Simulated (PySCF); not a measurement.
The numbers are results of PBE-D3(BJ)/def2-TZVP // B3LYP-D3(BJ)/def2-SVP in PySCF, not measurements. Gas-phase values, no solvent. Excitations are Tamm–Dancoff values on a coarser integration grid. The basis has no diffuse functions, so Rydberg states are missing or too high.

Reference species (SMILES): `c1cc(C)nc2ccccc21` (neutral, multiplicity 1).

```
Quantity              Result
-------------------  -------
S1–T1 gap (TDA)      0.54 eV
S1 excitation (TDA)  3.62 eV
```

Changed species: `c1cc(c2ccccc2n1)C`.

Task: Give the shifts of the S1–T1 gap (TDA) and S1 excitation (TDA).

Result: the S1–T1 gap (TDA) is nearly the same; the S1 excitation (TDA) decreases by 0.06 eV, to 3.56 eV.
